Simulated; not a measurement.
All-electron atom: Bk95+ in [He].

Method: Dirac Kohn-Sham, exchange-only PBE, spin-unpolarised, spherical densities, finite nucleus; Fermi nuclear charge, rms radius 5.82 fm (estimated from 0.836 A^(1/3) + 0.57 fm); computed with a radial shooting solver on a logarithmic mesh with Libxc functionals.

Energy parts (eV):
| part | energy |
|---|---|
| total | -297360.51 |
| kinetic | 415806.77 |
| electron-nucleus | -715239.02 |
| Hartree | 4185.48 |
| exchange | -2113.75 |

Orbitals (lengths in bohr, moments of r in powers of bohr; <r^-3> diverges for s and p1/2; r(max) is where P^2 peaks):
orbital,occ.,eigenvalue (eV),r(max),<1/r>,<r^-3>
1s1/2,2,-146869.1,0.007340,135.6,-

The highest occupied level is 1s1/2 at -146869 eV. The density falls to 0.001 e/bohr^3 at r = 0.10 bohr. The electron density at the nucleus is 7.493e+06 e/bohr^3.

The run behind this took 0.01 s on one thread (processor not recorded).
